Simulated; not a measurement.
## Ligand exchange: C3H6 + B(SH)3 → C2H4S + B(CH3)(SH)2

Species: C3H6 (propene) `C=CC`, singlet; B(SH)3, singlet; C2H4S `C=CS`, singlet; B(CH3)(SH)2, singlet. The partners trade CH3 for SH: C–CH3 and B–SH bonds give way to C–SH and B–CH3.

Shapes, held fixed at every level: PBE0-D4/def2-TZVP. Flexible molecules stand in one conformer, not always the lowest. Programs: an electronic-structure code. Electronic energies: no zero-point or thermal term.

```csv
level,kind,ΔE (kJ/mol),less CCSD(T)/CBS estimate,core time (sum over the molecules)
HF/def2-TZVPP,Hartree–Fock,+60.6,+0.9,–
PBE-D4/def2-TZVPP,GGA,+55.0,-4.7,23 s
r2SCAN-D4/def2-TZVPP,meta-GGA,+55.3,-4.4,33 s
B3LYP-D4/def2-TZVPP,global hybrid,+56.5,-3.2,43 s
wB97X-V/def2-TZVPP,range-separated hybrid,+57.4,-2.3,71 s
B2PLYP/def2-TZVPP,double hybrid,+57.8,-1.9,46 s
CCSD(T)/CBS estimate,coupled cluster or CI,+59.7,0.0,4.4 min
```

The highest level, CCSD(T)/CBS estimate, gives ΔE = +59.7 kJ/mol; the levels span +55.0 to +60.6. The column of differences is taken from that level and isn't an error. No measured value is set beside it here. The CBS estimate extrapolates MP2 from def2-TZVPP and def2-QZVPP and adds CCSD(T) − MP2 in the triple-zeta set, cores frozen. Core time is wall time times threads, on shared x86 and Arm servers, and rough.

Timing: 26 of the runs behind this (inputs of 7 to 9 atoms) took 1.1 s to 1.7 min of wall time each (median 6 s), on 2 threads of AMD EPYC 7R13 (where recorded), plus one NVIDIA H100 GPU for one of the runs. Some hosts and some GPUs were shared with other jobs. The program was a development build.
